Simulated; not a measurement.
Species: Gd V. Configuration: [Xe] 4f6. Calculated with a radial shooting solver on a logarithmic mesh with Libxc functionals: Dirac Kohn-Sham, PBE, spin-unpolarised, spherical densities, point nucleus; open shells fill j = l - 1/2 first.

Normalised radial functions P(r) = r R(r) (large component), r in bohr:

```
   r/bohr * 4p3/2, o 4d5/2, + 5p3/2 (the largest magnitude, 1.5, reaches the edge; | marks zero, & curves that meet)
 0.002064                             &
 0.002731                             &
 0.003585                             &
 0.004743                             &*
 0.006225                             &*
 0.008237                             o&
  0.01081                             o+*
  0.01431                             o+ *
  0.01893                             o +  *
  0.02484                             |o +   *
  0.03287                             | o +    *
  0.04315                             |  o+      *
  0.05709                             |   +o    *
  0.07494                             |  +   *o
  0.09915                             &           o
   0.1312                   *     +   |             o
   0.1722              *        +     |            o
   0.2278                 *       +   |      o
   0.2991                        o    |&
   0.3957           o                 |       +         *
   0.5194    o                        |       +                  *
   0.6872      o                      |+                     *
   0.9093              o    +         |            *
    1.193            +         o      |    *
    1.579             +             o |*
    2.073                   +         &
    2.743                         +   &
      3.6                            +&
    4.763                             &
```

4p3/2: eigenvalue -312.90 eV, 2 radial nodes at r = 0.0977, 0.294 bohr, <r> = 0.593 bohr, 90 % of the charge inside 0.861 bohr. 4d5/2: eigenvalue -191.03 eV, 1 radial node at r = 0.269 bohr, <r> = 0.637 bohr, 90 % of the charge inside 0.955 bohr. 5p3/2: eigenvalue -65.603 eV, 3 radial nodes at r = 0.0967, 0.282, 0.708 bohr, <r> = 1.50 bohr, 90 % of the charge inside 2.16 bohr.

The run behind this took 0.21 s of wall time on one thread (processor not recorded).
